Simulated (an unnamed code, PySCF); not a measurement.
Al2(mu-F)2(Br)4 (Al₂Br₄F₂), SMILES [F][Al]([Br])[Br].[F][Al]([Br])[Br] (of the two monomers; the molecule is their bridged dimer), neutral, multiplicity 1.

Geometry: B3LYP-D3(BJ)/def2-SVP. The isomer is the one that the SMILES or the coordinates give; other isomers of the formula were not compared.

Vertical ionisation energy (IE) and electron affinity (EA) in eV. Rows of orbital energies are one-electron estimates. Where ΔSCF, EOM or ADC give a negative EA the extra electron is unbound and the value depends on the basis.

```tsv
level	IE	EA
−ε(HOMO), −ε(LUMO), CAM-B3LYP/def2-SVP (PySCF)	10.01	0.05
−ε(HOMO), −ε(LUMO), PBE/def2-SVP (PySCF)	7.44	1.95
ΔSCF, PBE/def2-SVPD (unnamed code), final states of multiplicity 2 and 2	9.75	0.53
```

What vertical singlet–triplet gap does ΔSCF give with PBE/def2-SVPD (unnamed code)? (The exact figures need the calculation; the answer reports its results.)

5.37 eV (triplet above singlet where positive).
